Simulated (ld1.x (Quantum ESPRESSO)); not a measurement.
## Fr: excitation energies, all-electron against TM

Fr, norm-conserving Troullier–Martins (Kleinman–Bylander form), made with ld1.x (Quantum ESPRESSO) 7.5 (PBE, fully relativistic). Core [Xe] 4f14 5d10, reference 6s2 6p6 6d0 7s0.5 7p0.5. Waves: 6s (bound): rc 2.40 bohr; 6p (bound): rc 3.05 bohr; 6d (bound, empty): rc 4.20 bohr. Local part: all-electron potential smoothed inside 3.05 bohr (lloc = -1). Core correction: Bessel-smoothed model core inside 1.35 bohr.

Open shells are filled in proportion to 2j + 1 (rel_dist='average').

Occupied shells without a wave of their own: 7p, 7s. They enter only through the test configuration that unscreens the potential, and ld1.x also counts them in the model core charge.

Energies are relative to the spin-unpolarised reference configuration 6s2 6p6 6d0 7s0.5 7p0.5; without spin polarisation the order of configurations can differ from experiment.

ld1.x takes every shell without a wave as core, so the model core holds the 7p, 7s electrons as well and exchange and correlation see them twice. This cancels in the reference configuration, but the file is broken for other ones, and its errors say nothing about a proper core correction.

```tsv
valence configuration	charge	ΔE all-electron (eV)	error AE − PS (meV)
6s2 6p6 6d0 7s1 7p0	0	-0.783	-75
6s2 6p6 6d0 7s0 7p0	+1	3.251	+30
6s2 6p6 6d0 7s0.5 7p0	+0.5	0.751	-29
6s2 6p5 6d0 7s1 7p0	+1	15.820	-219
6s2 6p6 6d0 7s0 7p1	0	0.804	+62
6s1 6p6 6d0 7s1 7p0	+1	32.326	-330
6s2 6p6 6d1 7s0 7p0	0	1.142	+85
```

Note: ghost state, extra bound levels that the all-electron valence spectrum of the same l lacks: p1/2 at -2409.6 eV. A true bound ghost makes a file unfit for plane-wave use.

The calculation behind this took 3.6 s of wall time on one thread (processor not recorded).
